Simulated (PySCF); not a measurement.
From results back to the method.

Species: C3H5BrOSi.
InChI=1S/C3H5BrOSi/c4-1-3-2-6-5-3/h2H,1,6H2

The closed-shell ground state was solved 5 times with PySCF (density fitting, gas phase), always with PBE0, in these basis sets: STO-3G, aug-cc-pVDZ, def2-SVP, pcSseg-1 and pcSseg-2. The structure is a single PBE0-D3(BJ)/def2-SVP conformer in the gas phase; no vibrational or solvent corrections. The calculation is non-relativistic and has no spin–orbit coupling, an omission that weighs most on bromine.

| row | total energy (Eh) | HOMO (eV) | LUMO (eV) | dipole (D) |
| --- | --- | --- | --- | --- |
| P | -3055.6819 | -7.07 | -0.69 | 1.09 |
| Q | -3054.9962 | -6.95 | -0.28 | 1.02 |
| R | -3055.5391 | -7.04 | -0.77 | 1.08 |
| S | -3021.6799 | -3.58 | 3.76 | 1.92 |
| T | -3055.2349 | -7.04 | -0.52 | 1.17 |

**Question.** Which basis belongs to which row?

**Answer.** P = pcSseg-2, Q = def2-SVP, R = aug-cc-pVDZ, S = STO-3G, T = pcSseg-1. From the lowest total energy up: pcSseg-2 (320 functions) 0 eV; aug-cc-pVDZ (200 functions) +3.89 eV; pcSseg-1 (158 functions) +12.16 eV; def2-SVP (131 functions) +18.66 eV; STO-3G (52 functions) +925.24 eV.

The values belong to the conformer `[Br:1][CH2:2][C:3]1=[CH:4][SiH2:5][O:6]1`: Br1–C2–C3–C4 0°.

Wall time of the runs with 11 atoms in the input: PBE0/STO-3G NMR shielding, 4.4 s; PBE0/pcSseg-1 NMR shielding, 16 s; TDDFT PBE0/def2-SVP, 17 s; TDDFT PBE0/aug-cc-pVDZ, 36 s; PBE0/pcSseg-2 NMR shielding, 59 s. They ran on one thread of Arm Neoverse V2. Each time covers all that its run computed. The hosts were shared, so the times are rough.
